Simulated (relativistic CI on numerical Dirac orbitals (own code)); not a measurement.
Sensitivity of the levels of Fr II to α and to the nuclear radius

Method of calculation: Dirac-Coulomb-Breit CI, orbitals from a KLI potential per configuration, valence Slater integrals scaled by 0.85, P86 correlation energy added to each configuration, derivatives by finite differences, QED left out (own radial code, finite nucleus).

CI space (outside the closed core [Xe] 4f14 5d10 6s2): 6p⁶, 6p⁵6d, 6p⁵7s, 6p⁵7p, 6p⁵7d, 6p⁵5f, 6p⁵6f. Double excitations out of closed p, d and f shells are left out; levels of such configurations are missing from the list, as are those of other unlisted configurations, and high levels can miss mixing partners.

With x = (α/α₀)² − 1 an excitation energy changes as ω = ω₀ + qx; K = 2q/ω₀ is the relative enhancement. Terms are leading LS components, so labels can repeat. The field-shift factor is F = δν/δ⟨r²⟩ for the transition from the lowest level.

Lowest level 6p⁶ ¹S0.

```tsv
Level	ω₀ (cm⁻¹)	q (cm⁻¹)	F (GHz/fm²)
6p⁵7s ³P°2	89624.6	-22940	64.9
6p⁵7s ¹P°1	91753.5	-21070	59.5
6p⁵6d ³P°0	96821.1	-4929	21.6
6p⁵6d ³P°1	99538.2	-5775	22.9
6p⁵6d ³F°4	101149.0	-5774	22.3
6p⁵6d ³P°2	102540.5	-5668	22.5
6p⁵6d ³F°3	102927.5	-5559	21.4
6p⁵6d ¹D°2	105049.8	-5873	21.9
6p⁵6d ³D°3	106485.6	-6839	23.1
6p⁵7p ³S1	109697.8	-16730	29.9
6p⁵7p ³D2	110646.6	-17340	30.2
6p⁵7p ³D3	113687.8	-12540	28.2
6p⁵7p ¹P1	114233.0	-13120	28.5
6p⁵7p ³P2	115281.9	-12550	28.2
6p⁵6d ³D°1	115335.5	-5874	22.6
6p⁵7p ¹S0	118007.6	-12220	27.8
6p⁵7s ³P°0	131331.8	32820	44.2
6p⁵7s ³P°1	131952.5	32650	43.5
6p⁵7d ³P°0	134466.6	-10600	27.4
6p⁵7d ³P°1	134676.6	-8902	27.1
6p⁵7d ³P°2	135214.9	-8925	26.7
6p⁵7d ³F°3	135344.0	-10460	27.2
6p⁵7d ³F°4	135373.7	-11540	27.9
```

For a near-neutral ion this model can misplace configurations by up to about 10,000 cm⁻¹ (more where the count of f electrons changes) and terms by 10 to 25 % of their spread. Rates follow the energies as ν³ (E1, M1) or ν⁵ (E2), so they and the lifetimes can be off by large factors. The fine structure of a lone outer electron comes out too small, for d and f at times inverted, and misplaced configurations move strength between like terms.

(1) Which transition from the lowest level has the largest |K|?

Answers

(1) 6p⁵7s ³P°2 at 89624.6 cm⁻¹, K = -0.512.
